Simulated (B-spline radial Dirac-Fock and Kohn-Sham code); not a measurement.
These are calculated numbers from a radial finite-basis atomic code; the model is one-electron (LDA, Dirac) transition rates at Dirac-Fock energies. Free neutral atoms.

Question: Order these holes by fluorescence yield, smallest first.
A. Dy M4 (3d3/2)
B. Br K (1s)
C. Bk M5 (3d5/2)
D. Er M4 (3d3/2)
E. Sg M4 (3d3/2)

Answer: A (0.00660), D (0.00772), C (0.0555), E (0.0817), B (0.623).
